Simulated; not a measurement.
Energy difference R1 → 4 P1, each structure at its B3LYP-D3(BJ)/def2-TZVP stationary point, reached from a drawn start (curvature not checked).
P1, H2O (SMILES O) (charge 0, multiplicity 1):
| atom | x (Å) | y (Å) | z (Å) |
|---|---|---|---|
| O | 0.0000 | 0.0000 | 0.3896 |
| H | 0.0000 | 0.7650 | -0.1949 |
| H | 0.0000 | -0.7650 | -0.1949 |
R1, H8O4 (SMILES O.O.O.O) (charge 0, multiplicity 1):
```xyz
12

O      1.921    -0.057     0.013
H      1.348     0.746    -0.018
H      2.490     0.048     0.782
O      0.057     1.921    -0.013
H     -0.746     1.348     0.018
H     -0.048     2.490    -0.782
O     -1.921     0.057     0.013
H     -1.348    -0.746    -0.018
H     -2.490    -0.048     0.782
O     -0.057    -1.921    -0.013
H      0.746    -1.348     0.018
H      0.048    -2.490    -0.782
```

P less R. No zero-point or thermal terms. One arrangement of each flexible species, with no search for the lowest. No counterpoise correction.

Frozen-core correlation throughout.

The values were computed with Gaussian orbitals. All values are computed, each at the level named.

Total energies in hartree:

```
structure  PBE/def2-TZVPPD  B3LYP/def2-TZVPPD  CCSD(T)/aug-cc-pVDZ
---------  ---------------  -----------------  -------------------
P1              -76.383563         -76.469448           -76.273845
R1             -305.580541        -305.918816          -305.140635
```

Problem. Work out the reaction energy at each level in kcal/mol (1 hartree = 627.50947 kcal/mol), and say how far PBE/def2-TZVPPD lies from CCSD(T)/aug-cc-pVDZ.

Solution. 
- PBE/def2-TZVPPD: 4 × (-76.383563) − (-305.580541) = 0.046289 hartree = 29.05 kcal/mol
- B3LYP/def2-TZVPPD: 4 × (-76.469448) − (-305.918816) = 0.041024 hartree = 25.74 kcal/mol
- CCSD(T)/aug-cc-pVDZ: 4 × (-76.273845) − (-305.140635) = 0.045255 hartree = 28.40 kcal/mol
PBE/def2-TZVPPD less CCSD(T)/aug-cc-pVDZ: 0.65 kcal/mol. CCSD(T)/aug-cc-pVDZ is the level counted from, the highest shown, and no exact or measured value.
